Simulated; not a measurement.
Born–Oppenheimer molecular dynamics of CH6AlClO (10 atoms, charge 0, multiplicity 1). It starts from a rough guess of a transition structure, not a stationary point.

Method: UKS PBE0/STO-3G.

| Property | Result |
| --- | --- |
| ensemble | NVE (velocity Verlet) |
| time step | 0.5 fs |
| steps asked | 150 |
| starting velocities drawn for | 100 K |
| seed | 212442 |

First frame:

```xyz
10
Properties=species:S:1:pos:R:3
Al -1.862 -0.139 -0.169
Cl -0.912 -2.495 0.393
H -2.268 0.011 -1.641
H -2.686 0.470 0.968
H 0.151 -1.104 0.289
O 0.274 0.152 0.139
C 1.571 0.668 0.026
H 2.006 0.408 -0.943
H 2.204 0.274 0.825
H 1.522 1.755 0.114
```

Problem. How far do the bonds stretch over the last three quarters of this one trajectory? (Pairs bonded in most of those frames.)

Solution. 
```
   bond  mean (Å)  spread (Å)  shortest  longest
Al1–Cl2     2.206       0.165      1.94     2.41
 Al1–H3     1.496       0.031      1.45     1.54
 Al1–H4     1.494       0.028      1.46     1.54
 Al1–O6     1.961       0.196      1.70     2.24
  H5–O6     1.063       0.110      0.90     1.26
  O6–C7     1.455       0.049      1.36     1.55
  C7–H8     1.109       0.021      1.07     1.14
  C7–H9     1.108       0.027      1.07     1.15
 C7–H10     1.105       0.010      1.08     1.13
```

Mean temperature of the second half: 1402 K. The conserved energy stayed within 1.5 meV per atom of its start (net change -0.92 meV per atom), so the integration is sound. The system heated up, since it started high on the potential surface and ran downhill. A run of 0.075 ps of so small a system gives no equilibrium averages. The orbitals stay closed-shell, which can raise the energy where a bond breaks towards radicals; this wasn't checked here. Limits of this set-up: minimal basis.

Run time: 6.9 min on 1 thread of Arm Neoverse V1, on a shared host, peak memory 0.12 GiB.
